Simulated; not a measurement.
The numbers below are computed, except where a source is named.
All-electron atom: the americium ion Am72+ in [Ar] 3d5.

Level of theory: scalar-relativistic Kohn-Sham, PBE, spin-unpolarised, spherical densities, point nucleus (a radial shooting solver on a logarithmic mesh with Libxc functionals).

Energy parts (hartree):
| part | energy |
|---|---|
| total | -24705.1073 |
| kinetic | 30479.6947 |
| electron-nucleus | -57741.0353 |
| Hartree | 2843.8848 |
| exchange-correlation | -287.6516 |

Orbitals (lengths in bohr, moments of r in powers of bohr; r(90%) holds 90 % of the orbital's charge):
| orbital | occ. | eigenvalue (hartree) | <r> | <r^4> | r(90%) | <r^2> |
|---|---|---|---|---|---|---|
| 1s | 2 | -4824.602 | 0.01298 | 1.637e-07 | 0.0241 | 0.0002380 |
| 2s | 2 | -1075.891 | 0.05427 | 0.00002158 | 0.0848 | 0.003508 |
| 2p | 6 | -919.0779 | 0.05099 | 0.00002017 | 0.0834 | 0.003185 |
| 3s | 2 | -406.1216 | 0.1356 | 0.0006570 | 0.198 | 0.02104 |
| 3p | 6 | -361.7974 | 0.1388 | 0.0007610 | 0.206 | 0.02230 |
| 3d | 5 | -329.7337 | 0.1247 | 0.0005412 | 0.191 | 0.01800 |

The highest occupied level is 3d at -8972.5 eV. The density falls to 0.001 e/bohr^3 at r = 0.47 bohr. Summed over all electrons, <r^2> = 0.2925 bohr^2, which gives a Langevin (diamagnetic) susceptibility term of -0.232 x 10^-6 cm^3/mol. For comparison, the ionisation energy in NIST's Atomic Spectra Database is 8950 eV (theoretical). In exact Kohn-Sham theory the highest level is minus the ionisation energy; the functional's error, spin-orbit coupling or QED terms that a run lacks, the filling of open shells and the uncertainty of a tabulated value can all part the two.

Beside tabulated values, note that spin-unpolarised runs miss the spin-polarisation part of the exchange energy of open shells, and scalar-relativistic runs lack spin-orbit coupling.

Cost: the run behind this needed 0.12 s on one thread (processor not recorded).
